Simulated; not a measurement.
Species: B11N11H28 rod of 4 cages (charge 0, multiplicity 1).

Q: Give a relaxed geometry from PBE-D3(BJ)/def2-SVP.

A: the end point of this relaxation.
Z-matrix (Å, degrees):
```
N
H 1 1.0289
B 1 1.5305 2 113.46
N 3 1.5305 1 108.33 2 -176.71
H 4 1.0289 3 113.46 1 176.71
N 3 1.5522 1 110.89 2 -54.80
H 6 1.0300 3 114.18 1 59.21
H 6 1.0300 7 105.26 3 -126.00
B 1 1.5620 2 109.29 3 127.05
H 9 1.2209 1 113.51 2 47.23
N 9 1.5360 10 115.31 1 -124.17
H 11 1.0268 9 111.88 10 -46.80
B 11 1.5360 12 111.88 9 129.88
H 13 1.2209 11 115.31 12 46.80
N 3 1.6386 1 108.71 2 65.32
H 15 1.0321 3 110.88 1 -63.75
H 15 1.0321 16 103.81 3 119.11
B 15 1.5889 16 109.08 17 116.18
H 18 1.2286 15 111.03 16 -56.38
N 18 1.5645 19 113.28 15 -119.26
H 20 1.0308 18 111.54 19 54.79
H 20 1.0308 21 103.07 18 118.72
N 18 1.5645 19 113.28 15 119.26
H 23 1.0308 18 111.54 19 -54.79
H 23 1.0308 24 103.07 18 -118.72
B 11 1.6821 12 99.69 13 115.06
H 26 1.2282 11 104.90 12 60.14
H 26 1.2282 27 113.87 11 114.13
N 26 1.5564 27 112.88 28 130.41
B 29 1.5335 26 111.04 27 51.75
H 30 1.2217 29 116.13 26 -52.43
B 29 1.5335 30 112.21 31 -177.37
H 32 1.2217 29 116.13 30 177.37
N 32 1.5637 33 112.01 4 115.53
H 34 1.0272 32 111.25 33 -45.47
B 34 1.5352 35 112.06 32 129.39
H 36 1.2263 34 115.80 35 46.30
N 36 1.5352 37 115.80 6 116.13
H 38 1.0272 36 112.06 37 -46.30
B 29 1.6283 30 107.64 31 64.38
H 40 1.2320 29 108.52 30 -57.96
H 40 1.2320 41 112.83 29 120.29
N 40 1.5918 41 110.32 42 123.89
H 43 1.0275 40 105.70 41 -62.66
B 43 1.5657 44 107.02 40 119.90
H 45 1.2322 43 112.67 44 -62.91
H 45 1.2356 46 112.56 34 117.51
B 43 1.5657 44 107.02 45 120.20
H 48 1.2322 43 112.67 44 62.91
H 48 1.2356 49 112.56 38 -117.51
```
